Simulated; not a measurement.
Results of a calculation; reference values are marked as such.
Exchange energies: the exact (Fock) value of the Kohn-Sham orbitals and density-functional approximations, as 100 (|E| - |E exact|)/|E exact|, negative where the magnitude is too small. Species: F2+ [He] 2s2 2p3; Cs [Xe] 6s1; Co4+ [Ar] 3d5. Code: a radial shooting solver on a logarithmic mesh with Libxc functionals. Model: non-relativistic Kohn-Sham, PBE, spin-polarised, spherical densities, point nucleus. Every spin shell is full or empty, so the densities are truly spherical. Functionals are evaluated on that one density, not self-consistently.

functional,F2+,Cs,Co4+
exact (hartree),-9.18532,-184.037,-56.6147
LDA,-10.26,-4.69,-6.50
revPBE,-0.06,-0.31,-0.22
WC,-2.34,-0.84,-1.23
AM05,-8.47,-4.39,-5.82
SOGGA,-4.49,-2.22,-2.95
EV93,+2.62,-0.38,+0.42
TPSS,+0.28,-0.33,+0.03
TASK,-2.59,-2.21,-2.64
MVS,-0.30,+0.05,-0.06

Cost: 3 timed runs behind this took 0.15 to 0.37 s of wall time each, on one thread (processor not recorded).
